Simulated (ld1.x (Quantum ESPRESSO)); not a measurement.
## PBE TM dataset for protactinium, fully relativistic all-electron reference.

ld1.x (Quantum ESPRESSO) 7.5 input, shortened:

```
&input
   title='Pa', zed=91., rel=2, dft='PBE', iswitch=3,
   config='[Rn] 5f2 6d1 7s1.5 7p0', rel_dist='average'
 /
 &inputp
   pseudotype=2, tm=.true., lloc=0,
   nlcc=.false.
 /
4
7P  2  1   0.00   0.00  3.20  3.20  0.0
6D  3  2   1.00   0.00  2.95  2.95  0.0
5F  4  3   2.00   0.00  1.75  1.75  0.0
7S  1  0   1.50   0.00  3.25  3.25  0.0
 &test
   configts(1)='5f2 6d1 7s1.5 7p0'
 /
```

Open shells are filled in proportion to 2j + 1 (rel_dist='average').

Estimate the cutoffs (Ry, on a coarse ladder) from which the occupation-weighted sum of valence levels, in a spherical-Bessel basis at the reference potential, stays within 10 and 1 mRy of its value at 400 Ry.

80 Ry and 100 Ry.

What does a ghost test show?

Ghost states, extra bound levels that the all-electron valence spectrum of the same l lacks: p1/2 at -410.4 eV, p3/2 at -40.7 eV. A true bound ghost makes a file unfit for plane-wave use. The logarithmic derivative shows an extra or strongly shifted pseudo pole above the reference energy (p3/2 near 1.48 Ry).

Which valence shell sets the plane-wave cutoff?

5f: its level needs 90 Ry to come within 1 mRy, against 10 Ry for 6d.

Tests: 5f2 6d1 7s2 7p0; 5f2 6d1 7s1 7p0; 5f2 6d1 7s0 7p0; 5f3 6d0 7s1 7p0; 5f1 6d2 7s2 7p0; 5f1 6d0 7s0 7p0; 5f2 6d1 7s0 7p2. Which has the largest error in its energy relative to the reference configuration, and how large is it?

5f1 6d0 7s0 7p0, with -172 meV (all-electron minus pseudo) on +64.36 eV.

Timing: the run behind this took 2.6 s (wall time) on one thread (processor not recorded).
